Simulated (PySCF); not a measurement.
## Atomic charges against the basis set

Species: C5H6N2.
Bonds: N1–C2, C2–C3 (aromatic), C3–C4 (aromatic), C4–C5 (aromatic), C5–N6 (aromatic), N6–C7 (aromatic), C2–C7 (aromatic). Hydrogens: H8, H9 on N1; H10 on C3; H11 on C4; H12 on C5; H13 on C7.

PBE0 throughout (PySCF), one geometry, spherical d and f functions. Isolated species at its PBE0-D3(BJ)/def2-SVP geometry, gas phase. The first 7 of 12 kinds of atom are listed.

Mulliken charges (e):

```json
{"basis": "STO-3G", "functions": "41", "N1": "-0.393", "C2": "+0.082", "C3": "-0.102", "C4": "-0.088", "C5": "-0.014", "N6": "-0.236", "C7": "-0.016"}
{"basis": "pcSseg-0", "functions": "75", "N1": "-0.745", "C2": "-0.003", "C3": "-0.129", "C4": "-0.315", "C5": "+0.090", "N6": "-0.655", "C7": "+0.155"}
{"basis": "6-31G", "functions": "75", "N1": "-0.817", "C2": "+0.245", "C3": "-0.141", "C4": "-0.183", "C5": "-0.026", "N6": "-0.396", "C7": "-0.028"}
{"basis": "6-31G*", "functions": "110", "N1": "-0.850", "C2": "+0.293", "C3": "-0.176", "C4": "-0.193", "C5": "-0.021", "N6": "-0.382", "C7": "-0.047"}
{"basis": "cc-pVDZ", "functions": "128", "N1": "-0.153", "C2": "-0.076", "C3": "+0.060", "C4": "-0.061", "C5": "+0.085", "N6": "-0.214", "C7": "+0.116"}
{"basis": "def2-SVP", "functions": "128", "N1": "-0.145", "C2": "-0.027", "C3": "+0.013", "C4": "-0.064", "C5": "+0.027", "N6": "-0.156", "C7": "+0.019"}
{"basis": "pcSseg-1", "functions": "149", "N1": "-0.419", "C2": "-0.035", "C3": "-0.021", "C4": "-0.174", "C5": "+0.119", "N6": "-0.408", "C7": "+0.163"}
{"basis": "aug-cc-pVDZ", "functions": "215", "N1": "-0.262", "C2": "+0.803", "C3": "+0.859", "C4": "+0.816", "C5": "+0.111", "N6": "-0.383", "C7": "+0.386"}
{"basis": "6-311+G(2d,p)", "functions": "225", "N1": "-0.532", "C2": "+0.395", "C3": "-0.108", "C4": "-0.029", "C5": "-0.137", "N6": "-0.289", "C7": "-0.206"}
{"basis": "def2-TZVP", "functions": "253", "N1": "-0.456", "C2": "+0.251", "C3": "-0.235", "C4": "-0.078", "C5": "-0.089", "N6": "-0.201", "C7": "-0.133"}
{"basis": "cc-pVTZ", "functions": "294", "N1": "-0.264", "C2": "+0.122", "C3": "-0.134", "C4": "-0.123", "C5": "-0.086", "N6": "-0.153", "C7": "-0.101"}
{"basis": "IGLO-III", "functions": "305", "N1": "-0.451", "C2": "+0.241", "C3": "-0.117", "C4": "-0.079", "C5": "-0.002", "N6": "-0.357", "C7": "-0.009"}
```

IAO charges (e):

```json
{"basis": "STO-3G", "functions": "41", "N1": "-0.379", "C2": "+0.047", "C3": "-0.162", "C4": "-0.149", "C5": "-0.085", "N6": "-0.175", "C7": "-0.092"}
{"basis": "pcSseg-0", "functions": "75", "N1": "-0.465", "C2": "+0.081", "C3": "-0.180", "C4": "-0.167", "C5": "-0.065", "N6": "-0.244", "C7": "-0.076"}
{"basis": "6-31G", "functions": "75", "N1": "-0.502", "C2": "+0.092", "C3": "-0.182", "C4": "-0.166", "C5": "-0.069", "N6": "-0.247", "C7": "-0.081"}
{"basis": "6-31G*", "functions": "110", "N1": "-0.504", "C2": "+0.102", "C3": "-0.175", "C4": "-0.163", "C5": "-0.046", "N6": "-0.263", "C7": "-0.058"}
{"basis": "cc-pVDZ", "functions": "128", "N1": "-0.498", "C2": "+0.103", "C3": "-0.180", "C4": "-0.165", "C5": "-0.050", "N6": "-0.257", "C7": "-0.063"}
{"basis": "def2-SVP", "functions": "128", "N1": "-0.486", "C2": "+0.099", "C3": "-0.177", "C4": "-0.163", "C5": "-0.047", "N6": "-0.256", "C7": "-0.060"}
{"basis": "pcSseg-1", "functions": "149", "N1": "-0.503", "C2": "+0.099", "C3": "-0.180", "C4": "-0.168", "C5": "-0.049", "N6": "-0.264", "C7": "-0.061"}
{"basis": "aug-cc-pVDZ", "functions": "215", "N1": "-0.529", "C2": "+0.102", "C3": "-0.180", "C4": "-0.170", "C5": "-0.049", "N6": "-0.269", "C7": "-0.060"}
{"basis": "6-311+G(2d,p)", "functions": "225", "N1": "-0.530", "C2": "+0.102", "C3": "-0.179", "C4": "-0.170", "C5": "-0.048", "N6": "-0.271", "C7": "-0.059"}
{"basis": "def2-TZVP", "functions": "253", "N1": "-0.525", "C2": "+0.104", "C3": "-0.180", "C4": "-0.170", "C5": "-0.047", "N6": "-0.269", "C7": "-0.059"}
{"basis": "cc-pVTZ", "functions": "294", "N1": "-0.522", "C2": "+0.104", "C3": "-0.181", "C4": "-0.170", "C5": "-0.048", "N6": "-0.267", "C7": "-0.060"}
{"basis": "IGLO-III", "functions": "305", "N1": "-0.530", "C2": "+0.102", "C3": "-0.180", "C4": "-0.171", "C5": "-0.048", "N6": "-0.270", "C7": "-0.059"}
```

Hirshfeld charges (e):

```tsv
basis	functions	N1	C2	C3	C4	C5	N6	C7
STO-3G	41	-0.166	+0.061	-0.050	-0.030	+0.011	-0.174	+0.003
pcSseg-0	75	-0.181	+0.047	-0.067	-0.053	-0.011	-0.158	-0.019
6-31G	75	-0.190	+0.048	-0.063	-0.051	-0.009	-0.176	-0.014
6-31G*	110	-0.190	+0.045	-0.060	-0.051	-0.008	-0.175	-0.011
cc-pVDZ	128	-0.183	+0.044	-0.065	-0.055	-0.012	-0.152	-0.017
def2-SVP	128	-0.186	+0.047	-0.065	-0.055	-0.011	-0.157	-0.016
pcSseg-1	149	-0.193	+0.046	-0.064	-0.055	-0.010	-0.165	-0.013
aug-cc-pVDZ	215	-0.196	+0.042	-0.063	-0.057	-0.013	-0.169	-0.013
6-311+G(2d,p)	225	-0.194	+0.038	-0.062	-0.057	-0.013	-0.172	-0.012
def2-TZVP	253	-0.196	+0.042	-0.063	-0.057	-0.013	-0.167	-0.013
cc-pVTZ	294	-0.195	+0.044	-0.063	-0.057	-0.013	-0.163	-0.014
IGLO-III	305	-0.197	+0.043	-0.062	-0.057	-0.013	-0.168	-0.013
```

ESP-fitted charges (e):

```csv
basis,functions,N1,C2,C3,C4,C5,N6,C7
STO-3G,41,-0.772,+0.125,+0.064,-0.415,+0.403,-0.584,+0.285
pcSseg-0,75,-0.913,+0.091,+0.047,-0.585,+0.490,-0.729,+0.356
6-31G,75,-0.967,+0.068,+0.103,-0.575,+0.480,-0.720,+0.377
6-31G*,110,-0.808,+0.016,+0.076,-0.524,+0.402,-0.617,+0.301
cc-pVDZ,128,-0.655,-0.054,+0.081,-0.506,+0.381,-0.581,+0.292
def2-SVP,128,-0.685,-0.052,+0.095,-0.526,+0.425,-0.627,+0.334
pcSseg-1,149,-0.738,-0.048,+0.099,-0.580,+0.461,-0.674,+0.354
aug-cc-pVDZ,215,-0.700,-0.074,+0.144,-0.604,+0.474,-0.680,+0.372
"6-311+G(2d,p)",225,-0.724,-0.062,+0.129,-0.598,+0.458,-0.674,+0.356
def2-TZVP,253,-0.715,-0.053,+0.116,-0.576,+0.444,-0.652,+0.341
cc-pVTZ,294,-0.680,-0.054,+0.104,-0.553,+0.426,-0.632,+0.326
IGLO-III,305,-0.704,-0.059,+0.126,-0.585,+0.461,-0.671,+0.358
```

Q: Which scheme is steadiest as the basis changes?

A: Largest range over the bases for any column: Hirshfeld 0.03 e, IAO 0.15 e, ESP-fitted 0.31 e, Mulliken 1.13 e. Hirshfeld charges move least and Mulliken charges most, counted in e. Without the minimal STO-3G basis the ranges are Hirshfeld 0.02, IAO 0.06, ESP-fitted 0.31, Mulliken 1.13 e.

Q: How much do the charges still move between the two largest bases, cc-pVTZ and IGLO-III?

A: At most, over all atoms: Mulliken 0.203 e, IAO 0.008 e, Hirshfeld 0.005 e, ESP-fitted 0.039 e.

Q: What do the same runs give for the total energy, the frontier levels and the dipole moment?

A: 
```
        basis  energy (Eh)  HOMO (eV)  LUMO (eV)  μ (D)
       STO-3G    -299.4984      -4.06       2.57   3.39
     pcSseg-0    -302.5888      -6.25      -0.45   3.78
        6-31G    -303.1974      -6.02      -0.18   3.72
       6-31G*    -303.2791      -5.92      -0.15   3.41
      cc-pVDZ    -303.3094      -6.00      -0.29   3.37
     def2-SVP    -303.0707      -6.10      -0.39   3.46
     pcSseg-1    -303.2501      -6.22      -0.55   3.46
  aug-cc-pVDZ    -303.3291      -6.23      -0.66   3.36
6-311+G(2d,p)    -303.3725      -6.23      -0.66   3.40
    def2-TZVP    -303.3971      -6.19      -0.57   3.39
      cc-pVTZ    -303.3892      -6.15      -0.51   3.36
     IGLO-III    -303.4032      -6.23      -0.65   3.38
```

The dipole is fixed by the density alone, so its range of 0.42 D shows that the density itself changes with the basis, not only its division among atoms.

Cost: 12 timed runs behind this (inputs of 13 atoms) took 3.3 to 54 s of wall time each (median 15 s), on one thread (processor not recorded). Of these: PBE0/STO-3G NMR shielding, 3.3 s; PBE0/pcSseg-0 NMR shielding, 7.2 s; PBE0/pcSseg-1 NMR shielding, 12 s; PBE0/6-311+G(2d,p) NMR shielding, 26 s; PBE0/def2-TZVP NMR shielding, 45 s; PBE0/IGLO-III NMR shielding, 54 s. This isn't a like-for-like benchmark.
